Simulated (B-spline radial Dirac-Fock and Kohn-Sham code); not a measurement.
**How the binding energies of Cm⁴⁺ add up**

System: curium as Cm⁴⁺ in the configuration [Rn] 5f6, inside a Watson sphere of charge -4 and radius 2.7 Å (a model of the Madelung potential; inside it an electron's potential energy is raised by 21.3 eV); nuclear rms radius 5.8153 fm (A = 247).

Input file task.json (cfg lists n, l and occupation; rrms is the nuclear radius in fm):

```json
{"items": [{
  "Z": 96,
  "q": 4,
  "cfg": [[1, 0, 2], [2, 0, 2], [2, 1, 6], [3, 0, 2], [3, 1, 6], [3, 2, 10], [4, 0, 2], [4, 1, 6], [4, 2, 10], [4, 3, 14], [5, 0, 2], [5, 1, 6], [5, 2, 10], [5, 3, 6], [6, 0, 2], [6, 1, 6]],
  "A": 247,
  "rrms": 5.8153,
  "watson": [-4, 2.7],
  "do": ["binding"]
}]}
```

Command: `python xray_run.py task.json out`

Level of theory: Dirac-Fock (average of configuration) total-energy differences with a finite nucleus, the Breit interaction including its frequency dependence, and self-energy and vacuum-polarisation corrections; a radial finite-basis atomic code. The model has no electron correlation. Energies are counted from the vacuum level.

All terms are in eV, carry their sign (relaxation lowers the binding energy) and add up to the binding energy; ⟨r⟩ is the mean radius of the orbital in the initial state.

| subshell | −ε (Koopmans) | relaxation | Gaunt | retardation | self-energy | vacuum polarisation | binding energy | ⟨r⟩ (bohr) |
| --- | --- | --- | --- | --- | --- | --- | --- | --- |
| K | 129224.7 | -108.12 | -617.48 | 60.03 | -406.76 | 108.31 | 128260.7 | 0.013 |
| L1 | 24749.4 | -64.51 | -76.79 | 6.07 | -68.50 | 17.72 | 24563.4 | 0.053 |
| L2 | 23876.4 | -70.66 | -129.01 | 11.86 | -7.48 | 2.43 | 23683.6 | 0.043 |
| L3 | 19132.2 | -63.69 | -79.83 | 19.48 | -6.36 | -0.51 | 19001.3 | 0.053 |
| M1 | 6440.0 | -36.58 | -15.47 | 1.24 | -16.11 | 4.18 | 6377.3 | 0.138 |
| M2 | 6042.4 | -38.30 | -25.87 | 1.91 | -2.18 | 0.64 | 5978.6 | 0.129 |
| M3 | 4926.5 | -34.45 | -15.49 | 3.99 | -1.71 | -0.16 | 4878.7 | 0.148 |
| M4 | 4306.7 | -38.34 | -11.51 | 1.14 | 0.99 | -0.18 | 4258.8 | 0.128 |
| M5 | 4087.6 | -37.10 | -8.10 | 1.25 | 0.44 | -0.17 | 4043.9 | 0.134 |
| N1 | 1746.9 | -17.09 | -3.62 | 0.29 | -4.35 | 1.14 | 1723.3 | 0.298 |
| N2 | 1564.0 | -17.31 | -6.16 | 0.43 | -0.50 | 0.16 | 1540.6 | 0.296 |
| N3 | 1263.2 | -15.30 | -3.30 | 0.97 | -0.39 | -0.06 | 1245.1 | 0.332 |
| N4 | 973.2 | -15.68 | -1.93 | 0.15 | 0.30 | -0.06 | 956.0 | 0.328 |
| N5 | 918.3 | -15.10 | -1.10 | 0.19 | 0.17 | -0.05 | 902.4 | 0.338 |
| N6 | 535.9 | -16.12 | 0.04 | -0.11 | 0.28 | -0.04 | 519.9 | 0.324 |
| N7 | 521.3 | -15.81 | 0.42 | -0.10 | 0.22 | -0.04 | 506.0 | 0.330 |
| O1 | 429.0 | -6.75 | -0.80 | 0.05 | -1.11 | 0.29 | 420.7 | 0.618 |
| O2 | 353.3 | -6.46 | -1.35 | 0.08 | -0.09 | 0.04 | 345.5 | 0.639 |
| O3 | 278.8 | -5.41 | -0.63 | 0.21 | -0.06 | -0.02 | 272.9 | 0.715 |
| O4 | 164.4 | -4.65 | -0.22 | 0.01 | 0.09 | -0.02 | 159.6 | 0.790 |
| O5 | 152.9 | -4.36 | -0.06 | 0.02 | 0.06 | -0.02 | 148.6 | 0.817 |
| O6,7 | 32.15 | -2.31 | 0.15 | -0.03 | 0.05 | -0.01 | 30.00 | 1.147 |
| P1 | 84.49 | -1.18 | -0.15 | 0.01 | -0.24 | 0.06 | 82.99 | 1.344 |
| P2 | 58.88 | -1.03 | -0.23 | 0.01 | -0.01 | 0.01 | 57.62 | 1.463 |
| P3 | 44.67 | -0.68 | -0.09 | 0.04 | 0.00 | -0.01 | 43.93 | 1.664 |

For the deepest level, K (1s), the Breit terms make up -0.435 % of the binding energy, QED -0.233 % and orbital relaxation -0.084 %.

Values without a named source are computed, but for edge energies of neutral atoms, which are taken from tables.
